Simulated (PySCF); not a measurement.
Geometry (Å), atoms numbered from 1 in this order:
```xyz
16

Hf    0.506    0.032   -1.413
C    -0.863   -0.042    0.698
N    -2.215   -0.096    0.493
C     0.028   -1.151    0.705
C     1.358   -0.653    0.808
C     1.299    0.752    0.817
C    -0.069    1.138    0.719
H    -2.766    0.733    0.657
H    -2.689   -0.979    0.611
H    -0.263   -2.200    0.663
H     2.263   -1.258    0.839
H     2.150    1.430    0.856
H    -0.447    2.159    0.689
Cl    2.720    0.035   -2.231
Cl   -0.528    1.909   -2.416
Cl   -0.519   -1.843   -2.427
```

Geometry: PBE0-D3(BJ)/def2-SVP; GIAO absolute shieldings from PySCF, gas phase, scalar relativity only through the core potential, averaged over equivalent atoms.

At PBE0/pcSseg-1 (def2-TZVP on Hf) (244 basis functions, 82 s wall time on 1 thread of an Arm Neoverse V1, shared host):
```
         atoms  σ (ppm)
            C2     41.9
         C5/C6     69.8
         C4/C7     84.8
            N3    196.0
       H11/H12    25.13
       H10/H13    25.57
         H8/H9    27.75
Cl14/Cl15/Cl16    599.5
```

Q: What do these become at B3LYP/pcSseg-1 (def2-TZVP on Hf)?

A: 
```csv
atoms,σ at B3LYP/pcSseg-1 (def2-TZVP on Hf),change
C2,35.1,-6.8
C5/C6,63.8,-6.0
C4/C7,78.7,-6.1
N3,191.6,-4.4
H11/H12,25.36,+0.23
H10/H13,25.79,+0.22
H8/H9,27.92,+0.17
Cl14/Cl15/Cl16,575.3,-24.2
```

The largest change is at Cl14/Cl15/Cl16 (chlorine bonded to Hf). Cost: 244 basis functions, 65 s wall time on 1 thread of an Arm Neoverse V1, shared host. The order of the carbon signals is the same at both levels.

Hf is described by an effective core potential, so it has no shielding of its own here; spin–orbit effects on the atoms bonded to it, which can be large, are absent, and the values of these neighbours are rough. The averaged Cl atoms aren't alike in the static structure (σ from 540 to 631 ppm); the average presumes fast exchange among these sites.
